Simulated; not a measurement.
Values are calculated unless marked as measured or tabulated.
Isoelectronic series with 87 electrons, all held in the configuration [Rn] 7s1, which need not be the ground one along the series. Code: a radial shooting solver on a logarithmic mesh with Libxc functionals. Model: scalar-relativistic Kohn-Sham, r2SCAN, spin-polarised, spherical densities, finite nucleus; open shells are filled with parallel spins first (spin-orbit coupling, left out, can overturn this in heavy ions); meta-GGA in the generalised Kohn-Sham scheme; Fermi nuclear charge, rms radius of each element as measured or else 0.836 A^(1/3) + 0.57 fm. Total energies (hartree) and orbital eigenvalues (eV):

| ion | E (hartree) | 7s up | 6p down |
|---|---|---|---|
| Fr | -24251.3150 | -2.4343 | -12.6333 |
| Am8+ | -30353.5758 | -77.6597 | -129.3117 |
| Lr16+ | -37405.2101 | -207.6323 | -312.1266 |
| Rg24+ | -45542.6771 | -388.3751 | -554.2231 |

Timing: 4 timed runs behind this needed 0.29 to 0.34 s of wall time each, on one thread (processor not recorded).
